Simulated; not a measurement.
Input:

Input:
```yaml
crystal:
  periodic: [false, false, false]
  atoms:
    - {symbol: N, position_ang: [-1.08372836, 0.34847019, 0.21841752]}
    - {symbol: C, position_ang: [0.04922519, -0.30284415, 0.14440779]}
    - {symbol: O, position_ang: [1.12873348, -0.05183555, -0.39476997]}
    - {symbol: H, position_ang: [-1.73912049, -0.20754205, 0.76279038]}
basis:
  gaussian:
    orbitals: def2-TZVPD
hamiltonian:
  xc: {name: CAM-B3LYP}
total_charge: -1
magnetization: {spin_polarized: true, initial_magnetization: 1}
output: {forces: true}
```

Problem. What final total energy does it print?

Solution. -168.67342 Eh (CAM-B3LYP/def2-TZVPD). The basis has 123 functions.
